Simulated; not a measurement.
# Reading a saddle point

A first-order saddle point of CH$_{10}$AlNSi, singlet, PBE0-D4/def2-TZVP, with one imaginary mode of 1070i cm⁻¹:

```xyz
14
angstrom
Al -0.2881 0.3068 0.5588
H -1.6721 0.9378 -0.2622
C 1.1605 1.6048 0.5354
N -0.8574 -0.7966 1.8297
H -1.1639 0.2205 -0.8886
Si 0.0080 -1.0932 -1.6630
H 1.2074 2.1302 -0.4217
H 2.1270 1.1218 0.7002
H 1.0246 2.3481 1.3256
H -1.7914 -0.8033 2.2036
H -0.3557 -1.6116 2.1406
H -1.0686 -2.0178 -2.1156
H 1.0962 -1.9440 -1.0863
H 0.5736 -0.4033 -2.8564
```

Computed with an electronic-structure code (basis: def2-TZVPP and def2-QZVPP); correlated methods freeze the cores. Extrapolation: Hartree–Fock as exp(−7.88 √X), correlation as X^−2.97.

**Question.** Which contacts change along the imaginary mode, and what lies on either side? (Judge from chemistry; the calculation decides.)

**Answer.** The calculation gives: The step is CH₆AlN ([CH3][AlH][NH2]) + SiH₄ → CH₈AlNSi ([CH3][Al]([NH2])[SiH3]) + H₂, with the molecules in contact on both sides. Shortening one way: Al1–Si6, H2–H5; lengthening the same way: Al1–H2, H5–Si6.
```tsv
pair	one side (Å)	saddle (Å)	other side (Å)
Al1–Si6	3.25	2.64	2.45
H2–H5	2.72	1.08	0.75
Al1–H2	1.59	1.73	2.75
H5–Si6	1.50	1.92	3.70
```

**Question.** Which side is lower, and how far does the saddle lie above each? (Judge from chemistry; the value comes from the calculation.)

**Answer.** The calculation gives: The side with Al1–H2, H5–Si6 short is lower by 0.207 eV; the saddle lies 1.660 eV above it and 1.453 eV above the other (CCSD(T) at an estimated basis limit (MP2 extrapolated from triple and quadruple zeta, plus CCSD(T) − MP2 in triple zeta); electronic energies).

The T1 diagnostic stays at or below 0.013.

Labels in which every atom is bracketed show which atoms are joined, not bond orders.

For scale, one of the runs: CCSD(T)/def2-TZVPP, 286 basis functions, launched by `dft run in.yaml --threads 8 --pin off --events-out ev --progress --plain --max-ram 19148MiB`. Hardware: 8 CPU threads of an AMD EPYC 7R43, shared host. Wall time 98 s; peak host memory 8.1 GiB.
